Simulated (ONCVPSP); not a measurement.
berkelium (Bk): excitation energies, all-electron against ONCV

berkelium (Bk), optimised norm-conserving Vanderbilt (ONCV), made with ONCVPSP 4.0.1 (PBE, scalar-relativistic). Core [Xe] 4f14 5d10 5f8, reference 6s2 6p6 6d1 7s2. Waves: 6s+7s: rc 2.35 bohr, ncon 3, nbas 7, qcut 6.7 1/bohr, 2 projectors; 6p: rc 1.90 bohr, ncon 5, nbas 9, qcut 5.2 1/bohr, 2 projectors, debl 1.3 Ha; 6d: rc 4.00 bohr, ncon 4, nbas 9, qcut 3.6 1/bohr, 2 projectors, debl 3.1 Ha. Local part: polynomial inside 1.35 bohr (lpopt 5, dvloc0 -1 Ha). Core correction: polynomial model core, fcfact 0.35.

Energies are relative to the spin-unpolarised reference configuration 6s2 6p6 6d1 7s2; without spin polarisation the order of configurations can differ from experiment. Not all tests gave a result: 1 of 4 tests not solved or not reliable.

| valence configuration | charge | ΔE all-electron (eV) | error AE − PS (meV) |
| --- | --- | --- | --- |
| 6s2 6p6 6d1 7s1 | +1 | 7.253 | -13 |
| 6s2 6p6 6d1 7s0 | +2 | 20.273 | -77 |
| 6s2 6p6 6d1.5 7s1.5 | 0 | 1.362 | -1.8 |

Note: ghosts flagged at negative energy: s at -61.0 eV; GHOST(+) flagged for d at 40.7 eV, p at 94.9 eV. A true bound ghost makes a file unfit for plane-wave use.

Run time: the ONCVPSP run behind this took 4.5 s on one thread (processor not recorded).
